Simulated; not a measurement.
Values are calculated unless marked as measured or tabulated.
Species: Er III. Configuration: [Xe] 4f11 6p1 (not the ground configuration). Code: a radial shooting solver on a logarithmic mesh with Libxc functionals. Model: non-relativistic Kohn-Sham, PBE, spin-polarised, spherical densities, point nucleus; open shells are filled with parallel spins first (spin-orbit coupling, left out, can overturn this in heavy ions); relativity is left out, which matters for an element this heavy.

Unscreened Slater integrals over Kohn-Sham orbitals (eV). They are taken over the spin-up orbitals.

integral,value
"F0(6p,6p)",6.2590
"F2(6p,6p)",3.4722
"F0(6p,4f)",8.2390
"F2(6p,4f)",0.97367
"G2(6p,4f)",0.25778
"G4(6p,4f)",0.23309
"F0(6p,5p)",7.8358
"F2(6p,5p)",1.9358
"G0(6p,5p)",0.37941
"G2(6p,5p)",0.51458
"F0(6p,5s)",7.9206
"G1(6p,5s)",0.57724
"F0(4f,4f)",34.535
"F2(4f,4f)",16.383
"F4(4f,4f)",10.273
"F6(4f,4f)",7.3889
"F0(4f,5p)",20.229
"F2(4f,5p)",6.4854
"G2(4f,5p)",3.0533
"G4(4f,5p)",2.4104
"F0(4f,5s)",22.065
"G3(4f,5s)",3.3649
"F0(5p,5p)",16.601
"F2(5p,5p)",8.9657
"F0(5p,5s)",17.461
"G1(5p,5s)",12.001
"F0(5s,5s)",18.500

Derived for the open shells (J is the average intra-shell exchange parameter used in DFT+U). 4f: F4/F2 = 0.627, F6/F2 = 0.451, J = (286 F2 + 195 F4 + 250 F6)/6435 = 1.327 eV. 6p: J = F2/5 = 0.6944 eV.

Timing: the run behind this took 0.32 s of wall time on one thread (processor not recorded).
